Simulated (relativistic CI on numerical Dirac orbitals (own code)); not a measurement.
Radial Dirac CI calculation of Bi XXI: levels, rates and radial parameters.

Command:

```sh
python run_levels.py task.json out
```

Input:

```
atom Bi  Z=83  charge=20  electrons=63
nucleus A=209  rms_radius_fm=5.5211
hamiltonian dirac-coulomb  breit=on  qed=on  c_scale=1
orbitals kli  potential=per-configuration
slater_scale 1
correlation none
mixing on
configurations
  [Kr] 4d10 4f14 5s2 5p
  [Kr] 4d10 4f14 5s 5p2
  [Kr] 4d10 4f14 5s2 5d
  [Kr] 4d10 4f14 5p3
  [Kr] 4d10 4f12 5s2 5p3
  [Kr] 4d10 4f14 5s 5p 5d
  [Kr] 4d10 4f13 5s2 5p2
  [Kr] 4d10 4f14 5s2 5f
  [Kr] 4d10 4f13 5s 5p3
  [Kr] 4d10 4f14 5p 5d2
  [Kr] 4d10 4f14 5s 5p 5f
  [Kr] 4d10 4f14 5s2 5g
  [Kr] 4d10 4f14 5p2 5d
  [Kr] 4d10 4f12 5s2 5p 5d2
  [Kr] 4d10 4f14 5s2 6s
  [Kr] 4d10 4f14 5s 5d2
  [Kr] 4d10 4f13 5s2 5p 5d
  [Kr] 4d10 4f14 5s 5p 5g
  [Kr] 4d10 4f14 5s2 6p
  [Kr] 4d10 4f12 5s2 5p2 5d
end
```

Hardware: one thread of Neoverse-V1, on a shared host. Rates were computed among at most 60 levels.

Problem. How large is the problem, and how long does it take?

Solution. 4764 determinants at the lowest M give 4764 levels; 169 SCF iterations in all; about 8.2 s of CPU and 0.22 GiB at the peak.
